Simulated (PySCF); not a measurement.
A side-by-side comparison of computed properties.

First species: C5H9NO.
InChI=1S/C5H9NO/c1-3-2-4(6)5(3)7/h3,5-7H,2H2,1H3/b6-4+/t3-,5-/m1/s1

Second species: C₅H₉NO.
SMILES: `CC(=O)N=C(C)C`

Levels: PBE0/def2-SVPD for dipole moment, HOMO energy, LUMO energy, HOMO–LUMO gap, static isotropic polarisability and electronic spatial extent ⟨r²⟩ about the centre of nuclear charge; TDDFT PBE0/def2-SVPD for lowest singlet excitation; TDA PBE0/def2-SVPD for lowest triplet excitation (Tamm–Dancoff); GFN2-xTB for rotational constant A and rotational constant C. Geometries: GFN2-xTB. Each species is one conformer at its optimised geometry, gas phase, non-relativistic unless stated; the electronic structure was computed with PySCF and density fitting.

The conformers computed, where there is a choice (atom-mapped SMILES and torsion angles):
- `[H]/[N:5]=[C:4]1\[CH2:3][C@@H:2]([CH3:1])[C@H:6]1[OH:7]`: H–O7–C6–C4 -22°
- `[CH3:1][C:2](=[O:3])[N:4]=[C:5]([CH3:6])[CH3:7]`: C1–C2–N4–C5 110°

Values for the first species:

| Property | Result |
| --- | --- |
| Dipole moment | 3.05 D |
| HOMO energy | -7.42 eV |
| LUMO energy | -0.50 eV |
| HOMO–LUMO gap | 6.92 eV |
| Lowest singlet excitation | 5.04 eV |
| Lowest triplet excitation (Tamm–Dancoff) | 4.31 eV |
| Static isotropic polarisability | 69.4 au |
| Electronic spatial extent ⟨r²⟩ about the centre of nuclear charge | 721 bohr² |
| Rotational constant A | 3.527 GHz |
| Rotational constant C | 1.910 GHz |

(1) Estimate the same properties for the second species, and the change in each.

## Answers

(1) 
```tsv
property	first	second	second less first
dipole moment	3.05 D	4.31 D	+1.26 D
HOMO energy	-7.42 eV	-7.08 eV	+0.34 eV
LUMO energy	-0.50 eV	-0.60 eV	-0.10 eV
HOMO–LUMO gap	6.92 eV	6.48 eV	-0.44 eV
lowest singlet excitation	5.04 eV	4.72 eV	-0.32 eV
lowest triplet excitation (Tamm–Dancoff)	4.31 eV	4.21 eV	-0.10 eV
static isotropic polarisability	69.4 au	73.4 au	+4.0 au
electronic spatial extent ⟨r²⟩ about the centre of nuclear charge	721 bohr²	897 bohr²	+176 bohr²
rotational constant A	3.527 GHz	4.739 GHz	+1.212 GHz
rotational constant C	1.910 GHz	1.515 GHz	-0.395 GHz
```

On the first: The vertical singlet–triplet gap S1 − T1 is 0.73 eV (TDDFT singlet less Tamm–Dancoff triplet; S1: HOMO→LUMO, weight 0.97; T1: HOMO→LUMO, weight 0.94). The principal polarisabilities are 60.7, 68.7 and 78.8 au; their mean is the isotropic value.

On the second: The polarisability is 10.88 Å³ as a volume (1 au = 0.148185 Å³), or 1.36 au for each of the 54 electrons. The vertical singlet–triplet gap S1 − T1 is 0.51 eV (TDDFT singlet less Tamm–Dancoff triplet; S1: HOMO→LUMO, weight 0.92; T1: HOMO→LUMO, weight 0.80).

Cost: of two timed runs behind this (TDDFT PBE0/def2-SVPD; inputs of 16 atoms), the shorter took 29 s of wall time and the longer 70 s, on one thread of Arm Neoverse N1 or Arm Neoverse V2. The hosts were shared with other jobs, which can slow a run.
